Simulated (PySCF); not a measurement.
C₄H₆ClF, SMILES C[C@]1(F)C[C@H]1Cl.

Coordinates come from a B3LYP-D3(BJ)/def2-SVP optimisation. The structure was generated by enumeration; whether it is a known compound was not checked.

Two levels are set side by side: PBE/def2-TZVP (PySCF) and B3LYP/def2-TZVP (PySCF). Same geometry, gas phase. Differences are taken from unrounded values.

```
quantity                     B3LYP    PBE  PBE minus B3LYP
---------------------------  -----  -----  ---------------
orbital gap (eV)              7.82   5.80            -2.02
highest occupied level (eV)  -7.55  -6.41             1.14
lowest empty level (eV)       0.27  -0.61            -0.88
dipole moment (D)             2.94   2.81            -0.14
mean polarisability (bohr³)   59.1   60.6              1.5
```

Without exact exchange PBE keeps part of each electron's self-repulsion, which lifts occupied levels and narrows the gap. Differences between two approximate levels are no errors against the true value.

Rough cost on one machine, each run with all the roots and properties that it gave: B3LYP against PBE within a factor of 2.
